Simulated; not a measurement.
Reactions of H5PSeSi, SMILES `P[SiH2][SeH]`.

Computed with an electronic-structure code on PBE0-D4/def2-TZVP structures; ΔE is electronic, products minus reactants. CBS: MP2 limit from def2 TZ/QZ plus the TZ coupled-cluster correction, frozen cores. This one scheme is used for every species. Functionals use def2-TZVPP. B3LYP here is the variant with VWN-RPA as its local correlation; programs differ in this. For Se outer-core shells are correlated without core-valence functions, which leaves a few kJ/mol of doubt a bond. Scalar relativity is left out up to krypton. One conformer a species, not always the lowest.

```
                                                             reaction  CCSD(T)/CBS(def2) (kJ/mol)
                          `P[SiH2][SeH]` + H–F → `F[SiH2][SeH]` + PH₃                        -110
        `P[SiH2][SeH]` + `FC(F)(F)Cl` → `P[SiH2]Cl` + `FC(F)(F)[SeH]`                         -40
                            `P[SiH2][SeH]` + H₂ → PH₃ + `[SiH3][SeH]`                           5
              `P[SiH2][SeH]` + `SC=[Se]` → `PSC=[Se]` + `[SiH3][SeH]`                          18
                  `P[SiH2][SeH]` + `CCCOC` → `COC[SiH2]P` + `CC[SeH]`                           ?
                       `P[SiH2][SeH]` + CH₃SH → `CS[SiH2][SeH]` + PH₃                         -40
                `P[SiH2][SeH]` + `CCCC#N` → `CC[SiH2]P` + `N#CC[SeH]`                           ?
            `P[SiH2][SeH]` + `[SiH3]Cl` → `P[SiH2]Cl` + `[SiH3][SeH]`                           ?
                         `P[SiH2][SeH]` + HCl → `Cl[SiH2][SeH]` + PH₃                         -68
`P[SiH2][SeH]` + `[F][Al]([F])[F]` → `F[SiH2]P` + `[F][Al]([F])[SeH]`                          -6
```

**Question.** Fill in the missing values. (An estimate is asked.)

**Answer.** The program gave: `P[SiH2][SeH]` + `CCCOC` → `COC[SiH2]P` + `CC[SeH]`: +95.4 kJ/mol; `P[SiH2][SeH]` + `CCCC#N` → `CC[SiH2]P` + `N#CC[SeH]`: +98.2 kJ/mol; `P[SiH2][SeH]` + `[SiH3]Cl` → `P[SiH2]Cl` + `[SiH3][SeH]`: +2.9 kJ/mol.

Largest T1 diagnostic: 0.017, for `SC=[Se]`.

Wall-clock times of runs on species here (2 to 15 atoms): PBE0-D4/def2-TZVPP single point (25 runs), 0.05 to 6.5 s each; PBE0-D4/def2-TZVP relaxation (25 runs), 0.15 to 89 s each; CCSD(T)/def2-TZVPP single point (25 runs), 0.1 s to 14 min each; PBE0-D4/def2-TZVP vibrational analysis (22 runs), 0.15 s to 3.6 min each. They ran on 2 to 4 threads of various AMD EPYC, Arm Neoverse and Intel Xeon processors (where recorded). Some hosts were shared, so the times are rough. The program was a development build.
